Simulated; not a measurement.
Reactions of C2H6BFO (`BOC(C)F`).

Calculated with an electronic-structure code (gas phase, PBE0-D4/def2-TZVP geometries, no zero-point term in ΔE). CCSD(T)/CBS adds triple-zeta CCSD(T) − MP2 to the extrapolated MP2 energy (def2 sets, frozen cores). This one scheme is used for every species. Functionals use def2-TZVPP. Triplets are unrestricted, without spin–orbit coupling. Each species was taken in one conformer, which may not be the lowest.

```
                                                                   reaction  PBE0-D4 (kcal/mol)
                        `BOC(C)F` + `C=C[SiH2]N` → `BN[SiH2]C=C` + `CC(O)F`                -2.1
                                                      `BOC(C)F` → `CBC(O)F`                28.7
                                     `BOC(C)F` → `BOCF` + `[CH2]` (triplet)               109.8
`BOC(C)F` + `[SiH3][SiH2]N[SiH2]Cl` → `BN([SiH2][SiH3])[SiH2]Cl` + `CC(O)F`                 2.8
                                          `BOC(C)F` + CH₄ → `BOC(C)C` + H–F                -1.4
                                    `BOC(C)F` + `CBCC` → `BCCBC` + `CC(O)F`                32.4
                                                        `BOC(C)F` → `OCCBF`               -10.9
            `BOC(C)F` + `[SiH3]N[SiH2]Cl` → `BN([SiH3])[SiH2]Cl` + `CC(O)F`                 3.2
                                              `BOC(C)F` + H₂ → `BOCC` + H–F               -14.6
```

(1) Give the CCSD(T)/CBS values in the same order. (Best estimate.)

Largest T1 diagnostic: 0.013, for `BOCF`.

Answers

(1) The program gave: -1.5, 30.5, 110.6, 3.1, -3.7, 33.2, -11.1, 3.5, -16.0 kcal/mol.

Wall-clock times of runs on species here (2 to 15 atoms): PBE0-D4/def2-TZVPP single point (19 runs), 0.05 to 10 s each on 2 to 4 threads, plus one NVIDIA H100 GPU for one of the runs; PBE0-D4/def2-TZVP vibrational analysis (15 runs), 0.15 s to 6.3 min each on 2 to 4 threads. They ran on various AMD EPYC, Arm Neoverse and Intel Xeon processors (where recorded). Some hosts and some GPUs were shared, so the times are rough. The program was a development build.
